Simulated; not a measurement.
`[OH][GeH2][SiH2]S` + `C=C(Cl)[SeH]` → `[OH][GeH2][SeH]` + `C=C(Cl)[SiH2]S`  (redistribution)

Gas-phase electronic energies from the program, PBE0-D4/def2-TZVP geometries. CBS: MP2 limit from def2 TZ/QZ plus the TZ coupled-cluster correction, frozen cores. Functionals use def2-TZVPP. B3LYP here is the variant with VWN-RPA as its local correlation; programs differ in this. For Ge, Se outer-core shells are correlated without core-valence functions, which leaves a few kJ/mol of doubt a bond. Scalar relativity is left out up to krypton. One conformer a species, not always the lowest.

```csv
level,ΔE (kJ/mol),difference from CCSD(T)/CBS
PBE-D4,-92.3,12.0
r2SCAN-D4,-103.1,1.2
PBE0-D4,-99.5,4.8
B3LYP-D4,-102.6,1.7
ωB97X-V,-103.3,1.0
ωB97M-V,-106.9,-2.6
B2PLYP,-105.9,-1.6
PBE,-92.9,11.4
r2SCAN,-102.9,1.4
PBE0,-99.9,4.4
B3LYP,-103.9,0.4
HF/def2-TZVPP,-126.2,-21.9
MP2/def2-TZVPP,-106.2,-1.9
SCS-MP2/def2-TZVPP,-106.8,-2.5
CCSD/def2-TZVPP,-106.0,-1.7
CCSD(T)/def2-TZVPP,-103.6,0.7
HF/def2-QZVPP,-126.7,-22.4
MP2/def2-QZVPP,-106.8,-2.5
SCS-MP2/def2-QZVPP,-107.6,-3.3
HF/CBS(def2),-126.8,-22.5
MP2/CBS(def2),-107.0,-2.7
CCSD/CBS(def2),-106.7,-2.4
CCSD(T)/CBS,-104.3,0
```

Largest T1 diagnostic among the species: 0.012.

In def2-TZVPP, CCSD(T) changes the Hartree–Fock value by +22.6 kJ/mol (the triples alone add +2.4 kJ/mol) and MP2 changes it by +20.0 kJ/mol. From PBE to PBE0 (25 % exact exchange), in def2-TZVPP and without D4, ΔE moves by −7.0 kJ/mol.

CCSD(T)/CBS has its own doubt, a few kJ/mol and more with outer-core shells, so smaller differences from it don't rank the levels.

Wall times of runs on species here (7 to 10 atoms): PBE-D4/def2-TZVPP single point (4 runs), 2 to 3.4 s each; r2SCAN-D4/def2-TZVPP single point (4 runs), 3.9 to 7 s each; MP2/def2-QZVPP single point (4 runs), 17 to 31 s each; PBE0-D4/def2-TZVP vibrational analysis (3 runs), 2.4 to 3.1 min each. They ran on 2 to 4 threads of AMD EPYC 7R43 or Arm Neoverse V1. The hosts were shared, and the program was a development build.
